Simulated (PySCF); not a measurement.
Ionisation energy of At²⁺ by level of theory

At²⁺ [Xe] 4f14 5d10 6s2 6p3 (4S) → At³⁺ [Xe] 4f14 5d10 6s2 6p2 (3P), as a difference of total energies. Computed with PySCF 2.14 in x2c-QZVPPall (16s10p9d6f1g, 142 functions), with the spin-free X2C one-electron Hamiltonian (Gaussian nucleus). The calculations carry no spin-orbit coupling.

```tsv
method	ionisation energy (eV)	difference from reference (eV)
UHF	28.240	+1.660
r2SCAN0	28.948	+2.368
BP86	28.740	+2.160
```

Reference: 26.58 ± 0.05 eV (semi-empirical (NIST evaluation); NIST Atomic Spectra Database, ionization energies).

Spin-orbit coupling is strong in these open shells (close to jj coupling). The scalar numbers leave it out and a first-order estimate fails, so it can dominate the gap to the real levels.
